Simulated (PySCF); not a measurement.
# C₆ coefficients of unlike pairs at PBE

Calculated with PySCF 2.14 from the dipole response of each species, C₆(A,B) = (3/π) ∫ α_A(iu) α_B(iu) du, in atomic units, from isotropic polarisabilities. For ions this is the dispersion term alone; charge-induced terms of lower order in 1/R come first.

```csv
species,configuration,basis,relativity,α (bohr³),C₆ (like pair)
Ba+,[Xe] 6s1 (2S),def2-QZVPPD with the def2 core potential (46 electrons) (7s5p3d2f1g),core potential,130.0,1419
Cr(2+),[Ar] 3d4 (5D),"aug-cc-pVTZ with one added diffuse shell each of s, p, d, f, g type (9s8p6d4f3g)",none,4.569,13.67
Rn(3+),[Xe] 4f14 5d10 6s2 6p3 (4S),def2-QZVPPD with the def2 core potential (60 electrons) (8s7p5d4f1g),core potential,11.08,80.36
Rh(2+),[Kr] 4d7 (4F),aug-cc-pwCVDZ-PP with ECP28MDF (6s6p5d3f),core potential,7.448,39.57
```

Problem. Estimate C₆ for Rn(3+) with Cr(2+).

Solution. The integral gives 33.04. The combination rule 2 C_A C_B / (C_A α_B/α_A + C_B α_A/α_B) gives 33.14 and the geometric mean 33.14.

No spin-orbit coupling is included, so Rn(3+), close to jj coupling, stand for model states.

The other pairs:

```
          pair     C₆
Rh(2+), Cr(2+)  23.23
   Rn(3+), Ba+  246.3
   Cr(2+), Ba+  100.2
   Rh(2+), Ba+  167.7
Rh(2+), Rn(3+)  56.25
```
